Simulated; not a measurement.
The numbers below are computed, except where a source is named.
Th+, 89 electrons, occupied as [Rn] 5f0.5 6d1 7s1.5 (fractional occupations, a model configuration). Level of theory: Dirac Kohn-Sham, LDA (Slater exchange, Perdew-Wang correlation), spin-unpolarised, spherical densities, point nucleus; open shells are shared between the two j in proportion to 2j + 1 (a radial shooting solver on a logarithmic mesh with Libxc functionals).

Radial electron density D(r) = 4 pi r^2 rho(r):

```
   r/bohr * D(r) (the largest magnitude, 172, reaches the edge; | marks zero)
 0.002728 |                     *
 0.003727 |                            *
 0.005132 |                                    *
 0.007011 |                                         *
 0.009655 |                                           *
   0.0133 |                                         *
  0.01816 |                                      *
  0.02502 |                                         *
  0.03417 |                                                   *
  0.04706 |                                                      *
   0.0643 |                                              *
  0.08854 |                                             *
    0.121 |                                                     *
   0.1666 |                                        *
   0.2294 |                                *
   0.3134 |                                     *
   0.4316 |                       *
   0.5896 |            *
    0.812 |         *
    1.109 |    *
    1.528 |  *
    2.087 | *
    2.874 |*
    3.958 *
    5.407 *
    7.446 *
    10.17 *
```

D(r) has 4 maxima, at r = 0.00920, 0.0434, 0.121, 0.301 bohr, and minima at 0.0186, 0.0767, 0.215 bohr, inside which lie 2.06, 10.92, 30.06 electrons.

Run time: the run behind this took 0.26 s of wall time on one thread (processor not recorded).
